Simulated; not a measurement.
The same path of CH5AlF2 (9 atoms, charge 0, multiplicity 1) was run twice with different band settings. Lost on the way: Al1–C2, F8–H9. Made: C2–H9.

These are results of an electronic-structure code, RKS r2SCAN/def2-SVP, not measurements.

Relaxed end points:

```xyz
9
Properties=species:S:1:pos:R:3
Al 0.055 -0.070 0.276
C 0.035 0.188 2.220
H -0.892 -0.156 2.716
H 0.892 -0.279 2.737
H 0.099 1.266 2.455
H 1.367 -0.010 -0.608
F -1.398 0.206 -0.519
F -0.207 -2.107 0.493
H -0.494 -2.199 1.381
```

```xyz
9
Properties=species:S:1:pos:R:3
Al -0.025 -0.513 -0.168
C -0.052 -0.194 2.432
H -1.004 -0.026 2.951
H 0.782 -0.262 3.141
H 0.133 0.676 1.782
H 1.370 0.120 -0.488
F -1.424 0.378 -0.306
F -0.203 -2.172 -0.108
H -0.121 -1.167 1.913
```

Common settings: climbing image yes; spring 5.0 eV/Å²; optimiser quadratic models (default); start path through a guess of the saddle point; force threshold 0.05 eV/Å; iteration limit 60; end points relaxed.

| run | movable images |
| --- | --- |
| 1 | 9 |
| 2 | 2 |

(1) What does each run give, and how far can it be trusted?

Results:

(1) Run 1: converged after 29 iterations, highest image 0.042 eV above the first end. Beside the main top the profile has a ripple of under 15 meV (maxima at images 4, 8), which may be a very shallow well or noise. A structure lower than the last end lies on the path between it and the top, so the climb from that side starts below the end, which may itself be a saddle point or a shallow side well. A vibrational analysis at the climbing image gives one clearly imaginary mode, 298i cm⁻¹: a first-order saddle point.
Run 2: converged after 7 iterations, highest image 0.077 eV above the first end. Neighbouring images differ by up to 1.2 eV, so the band resolves the path poorly. The order of the stationary point at the top wasn't checked. Another band between the same ends, with other settings, climbed to 0.042 eV only, so this may not be the lowest route. So few images can step over the top or miss a turn of the path.
The orbitals stay closed-shell, which can raise the energy where a bond breaks towards radicals; this wasn't checked here.

Wall times: r2SCAN/def2-SVP relaxation (2 runs, 9 atoms), 11 to 12 s each; r2SCAN/def2-SVP vibrational analysis, 32 s; r2SCAN/def2-SVP path search (2 runs, 9 atoms), 18 s to 4.4 min each. They ran on 2 threads of Intel Xeon 6975P-C (Granite Rapids). Launch command: `dft run input.yaml --threads 2 --pin off --max-ram 3072MiB --backend cpu --events-out ev --progress --plain --runs-dir out`. Each time covers all that its run computed. The hosts were shared with other jobs. The program was a development build.
